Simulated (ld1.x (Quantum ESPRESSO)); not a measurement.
## Po (Z = 84), ultrasoft: configuration errors across variants

- Element: Po (Z = 84)
- Generator: ld1.x (Quantum ESPRESSO) 7.5
- Type: ultrasoft
- Functional: PBE
- Relativity: scalar-relativistic
- Frozen core: [Xe] 4f14 5d10
- Valence charge: 6
- Reference configuration: 6s2 6p4
- Partial waves: 6s (bound): rcut 1.65, rcutus 2.15 bohr; 6s channel at -0.45 Ry: rcut 1.65, rcutus 2.15 bohr; 6p (bound): rcut 1.80, rcutus 2.40 bohr; 6p channel at 2 Ry: rcut 1.80, rcutus 2.40 bohr
- Local potential: all-electron potential smoothed inside 1.60 bohr (lloc = -2)
- Core correction: a·sin(br)/r model core inside 1.20 bohr
- Augmentation charge: built from norm-conserving waves at rcut, not smoothed further

All-electron excitation energies from the reference (eV): (1) 6s2 6p3 9.209; (2) 6s2 6p2 26.204; (3) 6s2 6p1 51.713; (4) 6s1 6p4 21.364; (5) 6s1 6p5 11.456; (6) 6s2 6p3.5 3.686; (7) 6s2 6p0 86.311.

2 further variants failed, have other tests or too few solved ones, and are left out.

A true bound ghost makes a file unfit for plane-wave use even where its test errors are small: the radial tests pick states by their node count and pass the ghost by.

Errors AE − PS in meV (a dash: test not solved or not reliable):

| change | (1) | (2) | (3) | (4) | (5) | (6) | (7) | bound ghosts |
| --- | --- | --- | --- | --- | --- | --- | --- | --- |
| base | -11 | -62 | -199 | -58 | -27 | -3.0 | -484 | d |
| waves 6s (bound): rcut 1.65, rcutus 3.06 bohr; 6s channel at -0.45 Ry: rcut 1.65, rcutus 3.06 bohr | – | – | – | – | – | – | – | s, d |
| local potential all-electron potential smoothed inside 2.15 bohr (lloc = -2) | -11 | -62 | -199 | -58 | -27 | -3.0 | -484 | none |
| local potential all-electron potential smoothed inside 1.58 bohr (lloc = -2) | -11 | -62 | -199 | -58 | -27 | -3.0 | -484 | d |

Q: Give the same row for: all radii but the core radius scaled by about 1.09 (s 2.34, p 2.62 bohr, rcut 1.80/1.96); local potential all-electron potential smoothed inside 1.74 bohr (lloc = -2).

A: -11, -60, -193, -58, -28, -2.9, -468; bound ghosts: d.

Run times: 5 timed runs behind this took 0.82 to 1.7 s of wall time each (median 1.6 s), on one thread (processor not recorded).
